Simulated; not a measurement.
Values are calculated unless marked as measured or tabulated.
Question: Th XXXVIII, 53 electrons, occupied as [Kr] 4d10 4f7 (the NIST ground configuration). Code: a radial shooting solver on a logarithmic mesh with Libxc functionals. Model: Dirac Kohn-Sham, BLYP, spin-unpolarised, spherical densities, finite nucleus; open shells fill j = l - 1/2 first; Fermi nuclear charge, rms radius 5.7848 fm. Some entries of the table are withheld. Estimate them.

orbital,occ.,eigenvalue (eV),<r^2> (bohr^2)
1s1/2,2,-111056.5,0.0002787
2s1/2,2,-21690.39,(1)
2p1/2,2,-20971.14,0.002848
2p3/2,4,-17535.92,0.004014
3s1/2,2,-6442.955,(2)
3p1/2,2,(3),0.02379
3p3/2,4,(4),0.02982
3d3/2,4,(5),0.02241
3d5/2,6,(6),0.02401
4s1/2,2,-2535.336,0.1160
4p1/2,2,(7),0.1147
4p3/2,4,(8),0.1375
4d3/2,4,-1924.343,0.1327
4d5/2,6,-1880.289,0.1393
4f5/2,6,-1578.835,(9)
4f7/2,1,-1566.355,(10)

Answer: 
(1) 2s1/2 <r^2> (bohr^2): 0.004119
(2) 3s1/2 <r^2> (bohr^2): 0.02646
(3) 3p1/2 eigenvalue (eV): -6113.829
(4) 3p3/2 eigenvalue (eV): -5321.178
(5) 3d3/2 eigenvalue (eV): -4791.388
(6) 3d5/2 eigenvalue (eV): -4628.382
(7) 4p1/2 eigenvalue (eV): -2387.120
(8) 4p3/2 eigenvalue (eV): -2161.930
(9) 4f5/2 <r^2> (bohr^2): 0.1208
(10) 4f7/2 <r^2> (bohr^2): 0.1235

The run behind this needed 0.12 s (wall time) on one thread (processor not recorded).
